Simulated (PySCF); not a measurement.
Isomers of C8H10, from PySCF 2.14.0, PBE0-D3(BJ)/def2-SVP geometry optimisation, gas phase. One conformer each, no zero-point energy, no frequencies.

Question: Which is lowest in electronic energy at this level?
A. `C[C@H]1[C@H]2C=C[C@@H]1C=C2`: A = 3358, B = 2280, C = 2168 MHz, dipole 0.12 D
B. `C[C@H]1CC12C=CC=C2` (1-methylspiro(2.4)hepta-4,6-diene): A = 4295, B = 1654, C = 1443 MHz, dipole 1.29 D
C. `c1(ccccc1C)C` (o-xylene): A = 3181, B = 2150, C = 1304 MHz, dipole 0.71 D
D. `[CH2:1]=[CH:2][C@@H:3]1[C@@H:4]2[CH2:5][C@H:6]3[C@@H:7]2[C@@H:8]13` with C1–C2–C3–C4 -123°: A = 4917, B = 1601, C = 1505 MHz, dipole 0.53 D

Answer: C. That is o-xylene (`CC1=CC=CC=C1C`), 43.1 kcal/mol below the next.

| SMILES | mapped SMILES | E (Eh) | relative (kcal/mol) | relative (kJ/mol) | dipole (D) |
| --- | --- | --- | --- | --- | --- |
| Cc1ccccc1C | [CH3:1][c:2]1[cH:3][cH:4][cH:5][cH:6][c:7]1[CH3:8] | -310.30027 | 0.0 | 0.0 | 0.71 |
| C[C@H]1CC12C=CC=C2 | [CH3:1][C@H:2]1[CH2:3][C:4]12[CH:5]=[CH:6][CH:7]=[CH:8]2 | -310.23161 | 43.1 | 180.3 | 1.29 |
| C[C@H]1[C@H]2C=C[C@@H]1C=C2 | [CH3:1][C@H:2]1[C@H:3]2[CH:4]=[CH:5][C@@H:6]1[CH:7]=[CH:8]2 | -310.22067 | 49.9 | 209.0 | 0.12 |
| C=C[C@@H]1[C@@H]2C[C@H]3[C@@H]2[C@@H]13 | [CH2:1]=[CH:2][C@@H:3]1[C@@H:4]2[CH2:5][C@H:6]3[C@@H:7]2[C@@H:8]13 | -310.17440 | 79.0 | 330.5 | 0.53 |

As drawn, the lowest has an aromatic ring, which the highest lacks; the highest has a three-membered ring, a four-membered ring and a C=C bond outside aromatic rings, which the lowest lacks.

Cost: 4 timed runs behind this (PBE0-D3(BJ)/def2-SVP geometry optimisation; inputs of 18 atoms) needed 47 s to 1.7 min of wall time each, on one thread of Arm Neoverse V1 or Intel Xeon Platinum 8488C (where recorded). Some hosts were shared with other jobs.
